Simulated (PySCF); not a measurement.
# Two-component Hartree-Fock for Pa⁴⁹⁺ (protactinium, charge +49)

Start: [Kr] 4d6; 4d3/2 filled at m_j = -3/2, -1/2, +1/2, +3/2; 4d5/2 filled at m_j = +3/2, +5/2. Calculated with PySCF 2.14 in an even-tempered Gaussian basis (16 s from 7.1 bohr⁻², ratio 2.8; 14 p from 9.3 bohr⁻², ratio 2.8; 9 d from 9.3 bohr⁻², ratio 2.8; 3 f from 37 bohr⁻², ratio 3): generalised Hartree-Fock with the X2C-1e Hamiltonian and a Gaussian nucleus; one run each with spin-orbit coupling (SO) switched off, then screened by Boettger's factors.

```tsv
spinor shell	electrons	ε, spin-free (eV)	ε, screened SO (eV)	weight of nominal j (screened SO)	rms radius, screened SO (bohr)
1s1/2	2	-115734.9	-115658.0	1.000	0.0155
2s1/2	2	-23704.7	-23678.4	1.000	0.0629
2p1/2	2	-20224.4	-22894.2	1.000	0.0528
2p3/2	4	-20224.4	-19260.9	1.000	0.0622
3s1/2	2	-7804.6	-7794.6	1.000	0.159
3p1/2	2	-6813.6	-7443.3	1.000	0.151
3p3/2	4	-6813.6	-6576.8	1.000	0.169
3d3/2	4	-5932.7	-6037.6	1.000	0.146
3d5/2	6	-5932.7	-5854.3	1.000	0.151
4s1/2	2	-3493.7	-3489.7	1.000	0.331
4p1/2	2	-3129.2	-3341.1	1.000	0.328
4p3/2	4	-3129.2	-3047.4	1.000	0.360
4d3/2	4	-2796.8	-2824.8	0.996	0.341
4d5/2	2	-2796.8	-2768.7	0.997	0.349
```

```
   quantity     spin-free   screened SO
E (hartree)  -25492.32235  -25573.54522
        M_J             4             4
       ⟨J²⟩        20.000        20.003
       ⟨L²⟩         6.000        13.589
       ⟨S²⟩         6.000         2.892
```

Each row is a mean over spinors that exchange with the open shell spreads, by up to 26.558 eV (4p3/2).

Breit and QED terms are absent; they matter most for the inner s and p1/2 levels.

Densities and radii are taken from the X2C orbitals without a picture-change correction, which distorts them close to the nucleus.

Without spin-orbit coupling the j labels of p, d and f shells carry no meaning; the spin-free column gives the mean over the occupied spinors of each nl shell.

Time and hardware: of two timed runs behind this, the shorter took 7.7 s of wall time and the longer 20 s, on one thread of Arm Neoverse V1. The hosts were shared, so the times are rough. Work shared with other runs, such as the integrals, isn't counted.
